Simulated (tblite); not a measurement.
Parent: `[CH3:1][S:2][Si@@H:3]([NH2:4])[SiH2:5][SiH2:6][C:7]#[N:8]` with C1–S2–Si3–N4 -175°, S2–Si3–N4–H -29° and -169°, S2–Si3–Si5–Si6 -126°, Si3–Si5–Si6–C7 107°, C2H10N2SSi3.

Computed geometry: GFN2-xTB, gas phase. One conformer each, not checked by frequencies here.

```tsv
coordinate of the parent	value
C1–S2	1.816 Å
S2–Si3	2.156 Å
Si3–N4	1.719 Å
Si3–Si5	2.320 Å
Si5–Si6	2.322 Å
Si6–C7	1.866 Å
C7≡N8	1.146 Å
C1–S2–Si3	98.7°
S2–Si3–N4	102.1°
S2–Si3–Si5	112.8°
N4–Si3–Si5	107.5°
Si3–Si5–Si6	115.5°
Si5–Si6–C7	110.3°
Si6–C7–N8	178.4°
```

How does the shared frame change in `[CH3:1][CH2:2][S:3][Si@H:4]([NH2:5])[SiH2:6][SiH2:7][C:8]#[N:9]` with C1–C2–S3–Si4 -82°, C2–S3–Si4–N5 -52°, S3–Si4–N5–H 176° and -46°, S3–Si4–Si6–Si7 162°, Si4–Si6–Si7–C8 -9°, C3H12N2SSi3? Atoms pair as C1 = C2, S2 = S3, Si3 = Si4, N4 = N5, Si5 = Si6, Si6 = Si7, C7 = C8, N8 = N9 (parent first).

| parent | relative | value in the relative | change |
| --- | --- | --- | --- |
| C1–S2 | C2–S3 | 1.827 Å | +0.011 |
| S2–Si3 | S3–Si4 | 2.158 Å | +0.002 |
| Si3–N4 | Si4–N5 | 1.722 Å | +0.003 |
| Si3–Si5 | Si4–Si6 | 2.325 Å | +0.005 |
| Si5–Si6 | Si6–Si7 | 2.326 Å | +0.004 |
| Si6–C7 | Si7–C8 | 1.869 Å | +0.003 |
| C7≡N8 | C8≡N9 | 1.148 Å | +0.002 |
| C1–S2–Si3 | C2–S3–Si4 | 101.7° | +3.0 |
| S2–Si3–N4 | S3–Si4–N5 | 104.7° | +2.6 |
| S2–Si3–Si5 | S3–Si4–Si6 | 106.2° | -6.6 |
| N4–Si3–Si5 | N5–Si4–Si6 | 118.6° | +11.1 |
| Si3–Si5–Si6 | Si4–Si6–Si7 | 112.1° | -3.4 |
| Si5–Si6–C7 | Si6–Si7–C8 | 104.9° | -5.4 |
| Si6–C7–N8 | Si7–C8–N9 | 173.9° | -4.5 |

Of the parent's bonds, C1–S2 changes most (+0.011 Å). Bonds of the relative outside the shared frame: C1–C2 1.515 Å. Point group C1 → C1.

How does the shared frame change in `[N:1]#[C:2][SiH2:3][SiH2:4][Si@@H:5]([NH2:6])[SH:7]` with C2–Si3–Si4–Si5 49°, Si3–Si4–Si5–N6 -8°, Si4–Si5–N6–H 156° and -60°, Si4–Si5–S7–H 68°, CH8N2SSi3? Atoms pair as S2 = S7, Si3 = Si5, N4 = N6, Si5 = Si4, Si6 = Si3, C7 = C2, N8 = N1 (parent first).

```csv
parent,relative,value in the relative,change
S2–Si3,S7–Si5,2.171 Å,+0.015
Si3–N4,Si5–N6,1.713 Å,-0.006
Si3–Si5,Si5–Si4,2.320 Å,0.000
Si5–Si6,Si4–Si3,2.326 Å,+0.004
Si6–C7,Si3–C2,1.868 Å,+0.002
C7≡N8,C2≡N1,1.147 Å,+0.001
S2–Si3–N4,S7–Si5–N6,100.8°,-1.3
S2–Si3–Si5,S7–Si5–Si4,112.0°,-0.8
N4–Si3–Si5,N6–Si5–Si4,106.1°,-1.4
Si3–Si5–Si6,Si5–Si4–Si3,113.4°,-2.1
Si5–Si6–C7,Si4–Si3–C2,103.7°,-6.6
Si6–C7–N8,Si3–C2–N1,175.2°,-3.2
```

Of the parent's bonds, S2–Si3 changes most (+0.015 Å). Point group C1 → C1.

Cost: 3 timed runs behind this (GFN2-xTB geometry optimisation; inputs of 15 to 21 atoms) took 2.4 to 11 s of wall time each, on one thread of Arm Neoverse N1 or Intel Xeon at 2.5 GHz. The hosts were shared with other jobs.
